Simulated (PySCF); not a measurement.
Record of a relaxation.

C2H9FGeSi.
Atom-mapped SMILES: `[CH3:1][C@H:2]([F:3])[GeH2:4][SiH3:5]` (hydrogens: H6, H7, H8 on C1; H9 on C2; H10, H11 on Ge4; H12, H13, H14 on Si5)

Computed by this run: PBE0-D3(BJ)/def2-SVP geometry optimisation, gas phase (PySCF 2.14.0); density fitting, grid level 1; the optimiser is geomeTRIC in internal coordinates, started from a GFN2-xTB structure with every atom displaced at random (about 0.01 Å). 8 of its 16 geometries are shown. The frame can shift and turn from step to step; on so coarse a grid that alone can change the energy by a few meV, and forces under 0.02 eV/Å are noise.

Step 0: E = -69304.3176 eV, largest atomic force 1.966 eV/Å
```
atom  x, y, z in Å  |  force x, y, z in eV/Å
C1      1.633   -1.091   -0.032   -0.859   1.730  -0.370
C2      1.313    0.416   -0.063    0.212  -0.795   0.852
F3      1.350    0.912    1.239   -0.043  -0.070   0.288
Ge4    -0.481    0.896   -0.729    0.352  -0.129   0.023
Si5    -2.215   -0.035    0.592   -0.020   0.598  -0.071
H6      1.584   -1.446   -1.056    0.112  -0.434  -0.445
H7      0.872   -1.588    0.557   -0.278  -0.454   0.324
H8      2.608   -1.258    0.390    0.749  -0.220   0.315
H9      2.107    0.963   -0.577    0.096   0.122  -0.570
H10    -0.500    2.401   -0.793   -0.151   0.675   0.204
H11    -0.516    0.498   -2.181   -0.206  -0.405  -0.687
H12    -2.080    0.441    1.987    0.021   0.107   0.228
H13    -3.550    0.364    0.067   -0.059   0.055  -0.058
H14    -2.133   -1.487    0.593    0.075  -0.780  -0.033
```

Step 2: E = -69304.4720 eV, largest atomic force 0.113 eV/Å
```
atom  x, y, z in Å  |  force x, y, z in eV/Å
C1      1.607   -0.872   -0.217    0.029   0.030   0.025
C2      1.400    0.623   -0.161   -0.016  -0.034  -0.107
F3      1.446    1.046    1.157   -0.004   0.035   0.070
Ge4    -0.342    1.229   -0.903    0.008   0.002   0.006
Si5    -2.081    0.346    0.464   -0.008  -0.009   0.002
H6      1.579   -1.229   -1.257    0.006  -0.005  -0.010
H7      0.827   -1.404    0.350   -0.011   0.001  -0.014
H8      2.583   -1.144    0.215   -0.012   0.002   0.001
H9      2.210    1.141   -0.704    0.009  -0.009   0.008
H10    -0.376    2.769   -0.899    0.010   0.000   0.015
H11    -0.458    0.750   -2.366   -0.018  -0.017   0.003
H12    -1.929    0.847    1.863    0.002   0.004  -0.001
H13    -3.423    0.750   -0.055    0.003  -0.002  -0.002
H14    -2.007   -1.148    0.480    0.002   0.003   0.002
```

Step 4: E = -69304.4734 eV, largest atomic force 0.043 eV/Å
```
atom  x, y, z in Å  |  force x, y, z in eV/Å
C1      1.616   -0.866   -0.221   -0.022  -0.012  -0.014
C2      1.396    0.627   -0.175    0.019  -0.005   0.039
F3      1.430    1.058    1.146    0.002  -0.008  -0.022
Ge4    -0.351    1.221   -0.908   -0.007  -0.002   0.002
Si5    -2.078    0.341    0.476    0.014   0.010   0.010
H6      1.618   -1.223   -1.262    0.009   0.003   0.003
H7      0.824   -1.403    0.323    0.000   0.000  -0.001
H8      2.582   -1.130    0.236    0.009   0.007   0.012
H9      2.210    1.148   -0.709   -0.010   0.007  -0.012
H10    -0.380    2.761   -0.899   -0.005   0.007  -0.009
H11    -0.490    0.731   -2.365   -0.003   0.002  -0.011
H12    -1.917    0.850    1.870   -0.005  -0.001   0.001
H13    -3.423    0.741   -0.040   -0.002  -0.002   0.000
H14    -2.001   -1.153    0.496    0.001  -0.005   0.004
```

Step 6: E = -69304.4736 eV, largest atomic force 0.066 eV/Å
```
atom  x, y, z in Å  |  force x, y, z in eV/Å
C1      1.630   -0.856   -0.233   -0.007  -0.010  -0.020
C2      1.388    0.632   -0.194   -0.005   0.025   0.061
F3      1.409    1.068    1.127    0.010  -0.019  -0.039
Ge4    -0.370    1.208   -0.919   -0.005  -0.007  -0.003
Si5    -2.067    0.335    0.506    0.001   0.005  -0.002
H6      1.680   -1.211   -1.274    0.003   0.001   0.005
H7      0.827   -1.409    0.278    0.005   0.001   0.006
H8      2.582   -1.102    0.262   -0.002  -0.001   0.000
H9      2.195    1.165   -0.726   -0.006   0.004  -0.009
H10    -0.406    2.749   -0.924   -0.004  -0.006  -0.015
H11    -0.537    0.701   -2.368    0.008   0.007   0.004
H12    -1.901    0.869    1.890    0.002   0.004   0.001
H13    -3.421    0.712   -0.004   -0.002  -0.004   0.004
H14    -1.974   -1.157    0.550    0.003   0.002   0.005
```

Step 9: E = -69304.4745 eV, largest atomic force 0.052 eV/Å
```
atom  x, y, z in Å  |  force x, y, z in eV/Å
C1      1.638   -0.845   -0.257    0.017   0.013   0.011
C2      1.378    0.641   -0.209   -0.009  -0.011  -0.050
F3      1.409    1.073    1.110   -0.005   0.010   0.029
Ge4    -0.393    1.189   -0.926    0.001   0.005   0.000
Si5    -2.055    0.335    0.548   -0.009  -0.005  -0.002
H6      1.705   -1.191   -1.299   -0.009  -0.005  -0.003
H7      0.841   -1.413    0.246   -0.002   0.002   0.001
H8      2.590   -1.079    0.246   -0.001  -0.001  -0.007
H9      2.171    1.185   -0.752    0.006  -0.001   0.010
H10    -0.449    2.728   -0.976    0.005  -0.001   0.003
H11    -0.563    0.650   -2.363   -0.005  -0.013   0.003
H12    -1.884    0.924    1.909    0.004   0.006  -0.001
H13    -3.426    0.659    0.045    0.002  -0.001   0.001
H14    -1.926   -1.152    0.647    0.003   0.003   0.005
```

Step 11: E = -69304.4753 eV, largest atomic force 0.034 eV/Å
```
atom  x, y, z in Å  |  force x, y, z in eV/Å
C1      1.645   -0.836   -0.273    0.002   0.000   0.002
C2      1.371    0.647   -0.224    0.007  -0.020  -0.026
F3      1.408    1.082    1.094   -0.011   0.004   0.011
Ge4    -0.409    1.172   -0.932    0.002   0.006  -0.004
Si5    -2.048    0.338    0.579    0.008   0.004   0.007
H6      1.705   -1.182   -1.316   -0.005  -0.002   0.001
H7      0.856   -1.412    0.235    0.001   0.003   0.004
H8      2.602   -1.064    0.222    0.006   0.004  -0.001
H9      2.156    1.196   -0.773    0.001   0.006   0.008
H10    -0.477    2.709   -1.014    0.002   0.003  -0.001
H11    -0.586    0.598   -2.355   -0.011  -0.008  -0.003
H12    -1.867    0.974    1.918   -0.004   0.002   0.000
H13    -3.428    0.626    0.084    0.000   0.000  -0.002
H14    -1.894   -1.143    0.724    0.001  -0.001   0.005
```

Step 13: E = -69304.4763 eV, largest atomic force 0.022 eV/Å
```
atom  x, y, z in Å  |  force x, y, z in eV/Å
C1      1.655   -0.830   -0.288   -0.008  -0.009  -0.011
C2      1.363    0.650   -0.249    0.009  -0.002   0.020
F3      1.400    1.094    1.068   -0.006  -0.008  -0.018
Ge4    -0.430    1.149   -0.944    0.003  -0.001  -0.006
Si5    -2.035    0.347    0.619    0.011   0.008   0.006
H6      1.707   -1.184   -1.329    0.000   0.000   0.005
H7      0.878   -1.410    0.232    0.004   0.002   0.007
H8      2.621   -1.042    0.197    0.004   0.003   0.002
H9      2.139    1.206   -0.804   -0.003   0.006   0.000
H10    -0.506    2.683   -1.062    0.000   0.000  -0.007
H11    -0.629    0.535   -2.347   -0.008   0.003  -0.002
H12    -1.845    1.034    1.930   -0.006   0.000   0.001
H13    -3.426    0.597    0.132   -0.001  -0.002  -0.001
H14    -1.857   -1.126    0.814    0.001  -0.001   0.004
```

Step 15: E = -69304.4772 eV, largest atomic force under 0.02 eV/Å
```
atom  x, y, z in Å  |  force x, y, z in eV/Å
C1      1.663   -0.826   -0.302    0.000   0.000  -0.003
C2      1.354    0.651   -0.272    0.000   0.001   0.003
F3      1.394    1.104    1.041   -0.001  -0.002  -0.004
Ge4    -0.449    1.127   -0.957    0.002  -0.001   0.000
Si5    -2.020    0.360    0.656   -0.002   0.002   0.001
H6      1.707   -1.190   -1.339    0.000  -0.001   0.001
H7      0.899   -1.409    0.235    0.001   0.001   0.002
H8      2.637   -1.021    0.175    0.000   0.000   0.000
H9      2.121    1.212   -0.835    0.000   0.001   0.000
H10    -0.533    2.657   -1.116    0.002  -0.001  -0.004
H11    -0.672    0.476   -2.339   -0.003   0.000   0.001
H12    -1.828    1.097    1.940   -0.002   0.003   0.000
H13    -3.421    0.569    0.179    0.000  -0.003  -0.001
H14    -1.816   -1.102    0.903    0.002   0.001   0.002
```

Question: Summarise the path.

Answer: The energy falls by 15.39 kJ/mol from step 0 to step 15; nine tenths of that is first reached at step 1. It falls at every step. The largest force goes from 1.966 to under 0.02 eV/Å. Among the bonds Si5–H14 changes most, from 1.455 to 1.496 Å; the atoms move by 0.165 Å rms after alignment.

Question: Follow the three bonds and two angles with the largest change from start to end.

Answer: 
```tsv
step	E above end (kJ/mol)	largest force (eV/Å)	Si5–H14 (Å)	Ge4–H11 (Å)	Ge4–H10 (Å)	H10–Ge4–H11 (°)	C2–Ge4–Si5 (°)
0	15.39	1.966	1.455	1.506	1.506	102.9	112.4
1	1.34	0.321	1.499	1.564	1.557	107.9	107.9
2	0.49	0.113	1.496	1.544	1.541	108.1	108.2
3	0.43	0.056	1.496	1.543	1.540	108.3	108.3
4	0.37	0.043	1.496	1.544	1.540	108.7	108.2
5	0.35	0.061	1.496	1.544	1.540	108.8	108.1
6	0.34	0.066	1.496	1.544	1.541	108.8	107.8
7	0.32	0.041	1.496	1.544	1.541	108.7	107.6
8	0.28	0.029	1.496	1.544	1.541	108.4	107.5
9	0.26	0.052	1.496	1.544	1.541	108.3	107.4
10	0.22	0.053	1.496	1.544	1.541	108.3	107.4
11	0.18	0.034	1.496	1.543	1.541	108.5	107.3
12	0.13	under 0.02	1.496	1.544	1.541	108.6	107.3
13	0.08	0.022	1.496	1.544	1.541	108.7	107.1
14	0.04	under 0.02	1.496	1.544	1.541	108.7	106.9
15	0.00	under 0.02	1.496	1.544	1.541	108.6	106.8
```

The cost below is that of the whole optimisation. Time: 2.2 min of wall time; peak memory 0.54 GiB. Hardware: one thread, Arm Neoverse V2 (aarch64), shared host.
